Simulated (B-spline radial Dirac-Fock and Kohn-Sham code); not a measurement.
Subshell cross sections of Cf, photon energy 1640 eV

System: neutral californium, configuration [Rn] 5f10 7s2.

Model: a relativistic central-field model (Hartree-Slater potential of the initial state, Latter tail, multipole expansion of the photon field, Dirac-Fock thresholds). Program: a radial atomic solver. The asymmetry parameter β is from the dipole term alone. Kinetic energies are from the vacuum level. Open shells are spread statistically over j, without multiplet splitting.

The last column is dσ/dΩ = σ/(4π) · [1 − (β/2) P₂(cos θ)] at θ = 90° from the beam of unpolarised light.

| subshell | electrons | binding (eV) | kinetic (eV) | σ (kb) | β | dσ/dΩ (kb/sr) |
| --- | --- | --- | --- | --- | --- | --- |
| N2 (4p1/2) | 2 | 1634.2 | 5.79 | 17.7 | -0.77 | 1.14 |
| N3 (4p3/2) | 4 | 1301.1 | 338.9 | 107 | 0.45 | 9.44 |
| N4 (4d3/2) | 4 | 1000.2 | 639.8 | 152 | 0.41 | 13.4 |
| N5 (4d5/2) | 6 | 940.4 | 699.6 | 235 | 0.81 | 22.5 |
| N6 (4f5/2) | 6 | 542.4 | 1097.6 | 320 | 0.88 | 31.1 |
| N7 (4f7/2) | 8 | 526.6 | 1113.4 | 408 | 0.91 | 39.8 |
| O1 (5s) | 2 | 426.0 | 1214.0 | 9.66 | 1.43 | 1.04 |
| O2 (5p1/2) | 2 | 346.7 | 1293.3 | 8.27 | 1.22 | 0.858 |
| O3 (5p3/2) | 4 | 263.6 | 1376.4 | 32.3 | 1.20 | 3.34 |
| O4 (5d3/2) | 4 | 145.5 | 1494.5 | 35.0 | 0.99 | 3.48 |
| O5 (5d5/2) | 6 | 133.0 | 1507.0 | 51.4 | 1.27 | 5.39 |
| O6 (5f5/2) | 4.29 | 7.73 | 1632.3 | 20.9 | 1.08 | 2.11 |
| O7 (5f7/2) | 5.71 | 5.99 | 1634.0 | 25.8 | 1.09 | 2.61 |
| P1 (6s) | 2 | 64.12 | 1575.9 | 2.15 | 1.49 | 0.235 |
| P2 (6p1/2) | 2 | 38.67 | 1601.3 | 1.59 | 1.35 | 0.169 |
| P3 (6p3/2) | 4 | 25.27 | 1614.7 | 4.88 | 1.28 | 0.513 |
| Q1 (7s) | 2 | 5.19 | 1634.8 | 0.169 | 1.50 | 0.0185 |

Branching ratios of the spin-orbit partners (statistical value in brackets): 4p 6.02 (2.00), 4d 1.54 (1.50), 4f 1.27 (1.33), 5p 3.90 (2.00), 5d 1.47 (1.50), 5f 1.23 (1.33), 6p 3.07 (2.00).

Run: 12 s of CPU time on 1 thread of Neoverse-N1 (shared host), peak memory 0.52 GiB.

Values without a named source are computed, but for edge energies of neutral atoms, which are taken from tables.
